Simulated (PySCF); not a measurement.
C4H10Si, SMILES C=C(C)[SiH2]C. Atoms are numbered in the order given.

```xyz
15

C     -1.0387    -1.5724     0.9254
C     -0.8017    -0.3949     0.3060
C     -1.8677     0.3240    -0.4850
Si     0.9147     0.3946     0.4112
C      1.6783     0.6103    -1.3079
H     -2.0300    -2.0609     0.8792
H     -0.2594    -2.0960     1.5037
H     -1.5628     0.4604    -1.5454
H     -2.0467     1.3451    -0.0835
H     -2.8329    -0.2232    -0.4761
H      0.8007     1.7537     1.0608
H      1.7936    -0.4745     1.2726
H      1.7830    -0.3693    -1.8163
H      1.0453     1.2627    -1.9432
H      2.6826     1.0750    -1.2394
```

Coordinates come from a PBE-D3(BJ)/def2-SVP optimisation. One conformer was computed; it need not be the lowest.

Two levels are set side by side: PBE/pcSseg-1 (PySCF) and KT2/pcSseg-1 (PySCF). GIAO shifts against TMS (²⁹Si), TMS (¹H), TMS (¹³C) at the same level; non-relativistic, no solvent, atoms listed together averaged. Differences are taken from unrounded values.

| quantity | PBE |
|---|---|
| δ(¹³C) of C1 (ppm) | 138.7 |
| δ(¹³C) of C2 (ppm) | 155.8 |
| δ(¹³C) of C3 (ppm) | 30.1 |
| δ(²⁹Si) of Si4 (ppm) | -32.2 |
| δ(¹³C) of C5 (ppm) | -2.4 |

Task: These are the PBE values. What does KT2 give? (Estimate from the structure and the level; the computed values follow.)

Result: 
| quantity | KT2 | PBE minus KT2 |
|---|---|---|
| δ(¹³C) of C1 (ppm) | 130.4 | 8.3 |
| δ(¹³C) of C2 (ppm) | 146.0 | 9.7 |
| δ(¹³C) of C3 (ppm) | 29.5 | 0.7 |
| δ(²⁹Si) of Si4 (ppm) | -33.2 | 1.0 |
| δ(¹³C) of C5 (ppm) | -2.2 | -0.2 |

Rough cost on one machine, each run with all the roots and properties that it gave: KT2 against PBE within a factor of 2.
